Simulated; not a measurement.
Values are calculated unless marked as measured or tabulated.
Th3+, configuration [Rn] 6d1 (not the ground configuration).

Code: a radial shooting solver on a logarithmic mesh with Libxc functionals. Model: scalar-relativistic Kohn-Sham, PBEsol, spin-polarised, spherical densities, finite nucleus; open shells are filled with parallel spins first (spin-orbit coupling, left out, can overturn this in heavy ions); Fermi nuclear charge, rms radius 5.7848 fm.

Energy parts (eV):
| part | energy |
|---|---|
| total | -719075.34 |
| kinetic | 837148.50 |
| electron-nucleus | -1810734.82 |
| Hartree | 266650.72 |
| exchange-correlation | -12139.73 |

Orbitals (lengths in bohr, moments of r in powers of bohr; r(90%) holds 90 % of the orbital's charge):
orbital  occ.  eigenvalue (eV)      <r>       <r^4>  r(90%)   <1/r>
1s up       1        -109897.2  0.01411   2.204e-07  0.0261   117.9
1s down     1        -109897.2  0.01411   2.204e-07  0.0261   117.9
2s up       1        -20400.42  0.05925  0.00003050  0.0925   27.77
2s down     1        -20400.40  0.05925  0.00003050  0.0925   27.77
2p up       3        -17091.08  0.05487  0.00002715  0.0897   23.48
2p down     3        -17091.07  0.05487  0.00002715  0.0897   23.48
3s up       1        -5130.294   0.1528    0.001078   0.224   10.26
3s down     1        -5130.286   0.1528    0.001078   0.224   10.26
3p up       3        -4205.739   0.1565    0.001265   0.234   9.043
3p down     3        -4205.730   0.1565    0.001265   0.234   9.043
3d up       5        -3372.875   0.1422   0.0009745   0.220   8.412
3d down     5        -3372.860   0.1422   0.0009745   0.220   8.412
4s up       1        -1306.446   0.3319     0.02211   0.475   4.468
4s down     1        -1306.429   0.3319     0.02211   0.475   4.468
4p up       3        -1003.939   0.3566     0.03042   0.515   3.953
4p down     3        -1003.923   0.3566     0.03042   0.515   3.953
4d up       5        -689.2412   0.3707     0.03865   0.549   3.570
4d down     5        -689.2222   0.3707     0.03864   0.549   3.570
4f up       7        -352.2307   0.3702     0.04684   0.576   3.221
4f down     7        -352.2100   0.3702     0.04684   0.576   3.221
5s up       1        -305.5356   0.6974      0.4146   0.985   1.996
5s down     1        -305.4770   0.6974      0.4146   0.985   1.996
5p up       3        -213.1770   0.7846      0.6826    1.12   1.726
5p down     3        -213.1233   0.7846      0.6826    1.12   1.726
5d up       5        -113.4954   0.9284       1.452    1.35   1.421
5d down     5        -113.4452   0.9281       1.448    1.35   1.422
6s up       1         -68.3111    1.528       9.598    2.16  0.8596
6s down     1         -68.0365    1.523       9.435    2.15  0.8633
6p up       3         -45.5081    1.841       20.67    2.63  0.6999
6p down     3         -44.9971    1.830       20.23    2.61  0.7049
6d up       1         -23.2182    2.565       82.62    3.73  0.4932
6d down     0         -22.4255    2.560       82.39    3.73  0.4954

The highest occupied level is 6d up at -23.218 eV. Summed over all electrons, <r^2> = 55.64 bohr^2, which gives a Langevin (diamagnetic) susceptibility term of -44.1 x 10^-6 cm^3/mol.

The calculation behind this took 0.26 s on one thread (processor not recorded).
